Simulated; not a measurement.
The numbers below are computed, except where a source is named.
Fm LXIII, 38 electrons, occupied as [Ar] 3d10 4s2 4p5.75 4d2 5d0.25 (fractional occupations, a model configuration).

Level of theory: Dirac Kohn-Sham, PBE, spin-unpolarised, spherical densities, point nucleus; open shells fill j = l - 1/2 first (a radial shooting solver on a logarithmic mesh with Libxc functionals).

Energy parts (hartree):
| part | energy |
|---|---|
| total | -31722.3931 |
| kinetic | 42056.6693 |
| electron-nucleus | -78875.6254 |
| Hartree | 5504.7481 |
| exchange-correlation | -408.1851 |

Orbitals (lengths in bohr, moments of r in powers of bohr; <r^-3> diverges for s and p1/2; r(max) is where P^2 peaks):
[
 {"orbital": "1s1/2", "occ.": "2", "eigenvalue (hartree)": "-5375.793", "r(max)": "0.006885", "<r^-3>": "-", "<r^4>": "1.230e-07", "<r>": "0.01196"},
 {"orbital": "2s1/2", "occ.": "2", "eigenvalue (hartree)": "-1146.794", "r(max)": "0.04242", "<r^-3>": "-", "<r^4>": "0.00001588", "<r>": "0.04932"},
 {"orbital": "2p1/2", "occ.": "2", "eigenvalue (hartree)": "-1112.813", "r(max)": "0.02949", "<r^-3>": "-", "<r^4>": "8.850e-06", "<r>": "0.03945"},
 {"orbital": "2p3/2", "occ.": "4", "eigenvalue (hartree)": "-897.2685", "r(max)": "0.03953", "<r^-3>": "48150", "<r^4>": "0.00001952", "<r>": "0.05082"},
 {"orbital": "3s1/2", "occ.": "2", "eigenvalue (hartree)": "-392.6850", "r(max)": "0.1198", "<r^-3>": "-", "<r^4>": "0.0005354", "<r>": "0.1276"},
 {"orbital": "3p1/2", "occ.": "2", "eigenvalue (hartree)": "-377.8591", "r(max)": "0.1103", "<r^-3>": "-", "<r^4>": "0.0004451", "<r>": "0.1192"},
 {"orbital": "3p3/2", "occ.": "4", "eigenvalue (hartree)": "-325.5161", "r(max)": "0.1294", "<r^-3>": "12880", "<r^4>": "0.0007692", "<r>": "0.1385"},
 {"orbital": "3d3/2", "occ.": "4", "eigenvalue (hartree)": "-303.9085", "r(max)": "0.09868", "<r^-3>": "2310", "<r^4>": "0.0004669", "<r>": "0.1186"},
 {"orbital": "3d5/2", "occ.": "6", "eigenvalue (hartree)": "-293.7506", "r(max)": "0.1036", "<r^-3>": "1689", "<r^4>": "0.0005416", "<r>": "0.1242"},
 {"orbital": "4s1/2", "occ.": "2", "eigenvalue (hartree)": "-185.6070", "r(max)": "0.2543", "<r^-3>": "-", "<r^4>": "0.007743", "<r>": "0.2567"},
 {"orbital": "4p1/2", "occ.": "2", "eigenvalue (hartree)": "-178.9724", "r(max)": "0.2485", "<r^-3>": "-", "<r^4>": "0.007396", "<r>": "0.2516"},
 {"orbital": "4p3/2", "occ.": "3.75", "eigenvalue (hartree)": "-161.2606", "r(max)": "0.2786", "<r^-3>": "4565", "<r^4>": "0.01108", "<r>": "0.2797"},
 {"orbital": "4d3/2", "occ.": "2", "eigenvalue (hartree)": "-151.6785", "r(max)": "0.2612", "<r^-3>": "825.5", "<r^4>": "0.009632", "<r>": "0.2660"},
 {"orbital": "4d5/2", "occ.": "0", "eigenvalue (hartree)": "-148.1930", "r(max)": "0.2689", "<r^-3>": "592.5", "<r^4>": "0.01064", "<r>": "0.2734"},
 {"orbital": "5d3/2", "occ.": "0.25", "eigenvalue (hartree)": "-91.70401", "r(max)": "0.4849", "<r^-3>": "384.7", "<r^4>": "0.08250", "<r>": "0.4650"},
 {"orbital": "5d5/2", "occ.": "0", "eigenvalue (hartree)": "-90.09991", "r(max)": "0.4952", "<r^-3>": "274.7", "<r^4>": "0.08888", "<r>": "0.4742"}
]

The highest occupied level is 5d3/2 at -2495.4 eV. The configuration is held as typed, so some empty levels lie below it. Summed over all electrons, <r^2> = 1.206 bohr^2, which gives a Langevin (diamagnetic) susceptibility term of -0.955 x 10^-6 cm^3/mol. The density falls to 0.001 e/bohr^3 at r = 0.91 bohr.

Run time: the run behind this needed 0.16 s of wall time on one thread (processor not recorded).
